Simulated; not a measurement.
Isolated molecules relaxed with PBE0-D4/def2-TZVP; ΔE leaves out vibrations. CBS: MP2 limit from def2 TZ/QZ plus the TZ coupled-cluster correction, frozen cores. def2 core potentials past Kr. For In, Sn outer-core shells are correlated without core-valence functions, which leaves a few kJ/mol of doubt a bond. One conformer a species, not always the lowest.

`[NH2][InH][SnH2][OH]` + `CNC` → `C[N](C)[SnH2][OH]` + `[NH2][InH2]`  (cleavage of the Sn–In bond)

`[NH2][InH][SnH2][OH]`:

```xyz
10

N    -1.197   -1.576   -1.707
In    0.110   -0.124   -1.245
Sn    0.474    0.346    1.461
O     0.533    2.306    1.761
H    -1.461   -1.817   -2.649
H    -1.756   -2.073   -1.034
H     0.859    0.640   -2.592
H     1.931   -0.296    2.111
H    -0.830   -0.113    2.466
H     1.338    2.707    1.427
```

`CNC`:

```xyz
10

C    -0.298   -0.842    0.815
N     0.693   -0.022    0.156
C     0.150    0.729   -0.952
H     0.146   -1.343    1.677
H    -0.646   -1.617    0.125
H    -1.186   -0.284    1.158
H     1.115    0.609    0.824
H    -0.174    0.038   -1.736
H     0.920    1.374   -1.379
H    -0.719    1.356   -0.687
```

`C[N](C)[SnH2][OH]`:

Cartesian coordinates in Å:
```
C 0.707 0.611 -1.446
N 0.271 -0.057 -0.246
C 0.088 -1.476 -0.424
Sn -0.885 0.907 1.093
O -0.414 0.081 2.814
H 0.006 0.500 -2.290
H 1.674 0.207 -1.777
H 0.847 1.681 -1.267
H -0.668 -1.727 -1.187
H 1.031 -1.945 -0.737
H -0.210 -1.948 0.516
H -0.423 2.550 1.019
H -2.561 0.598 1.002
H 0.537 0.017 2.930
```

`[NH2][InH2]`:

Z-matrix (Å, degrees):
```
N
In 1 2.007
H 1 1.006 2 124.3
H 1 1.006 2 124.3 3 -179.6
H 2 1.712 1 115.0 3 -0.2
H 2 1.712 1 115.0 3 179.8
```

```
               species  CCSD(T)/CBS(def2) energy (Eh)
`[NH2][InH][SnH2][OH]`                     -537.34737
                 `CNC`                     -135.00321
   `C[N](C)[SnH2][OH]`                     -425.41761
         `[NH2][InH2]`                     -246.90424
```

Question: Work out ΔE.

Answer: ΔE = (-425.41761) + (-246.90424) − (-537.34737) − (-135.00321) = 0.02873 Eh = +75.4 kJ/mol.

Largest T1 diagnostic among the species: 0.016.

In def2-TZVPP, CCSD(T) changes the Hartree–Fock value by −13.2 kJ/mol (the triples alone add −3.0 kJ/mol) and MP2 changes it by −11.9 kJ/mol. The D4 term adds −8.8 kJ/mol with B3LYP and −4.7 kJ/mol with PBE0; it sums over pairs of atoms, weighted by their polarisabilities, and B3LYP, whose exchange is more repulsive, gets the larger term.

B3LYP here is the variant with VWN-RPA as its local correlation; programs differ in this.

Wall times of runs on species here (6 to 14 atoms): PBE0-D4/def2-TZVPP single point (4 runs), 1.2 to 3.8 s each on 2 to 4 threads, plus one NVIDIA H100 GPU for one of the runs; PBE0-D4/def2-TZVP relaxation (4 runs), 8 s to 2.2 min each on 2 to 4 threads, plus one NVIDIA H100 GPU for one of the runs; CCSD(T)/def2-TZVPP single point (4 runs), 4.5 s to 6.6 min each on 2 to 4 threads, plus one NVIDIA H100 GPU for one of the runs; PBE0-D4/def2-TZVP vibrational analysis (3 runs), 35 s to 3.1 min each on 2 to 4 threads. They ran on AMD EPYC 7R13 or Arm Neoverse V1 (where recorded). Some hosts and some GPUs were shared, so the times are rough. The program was a development build.
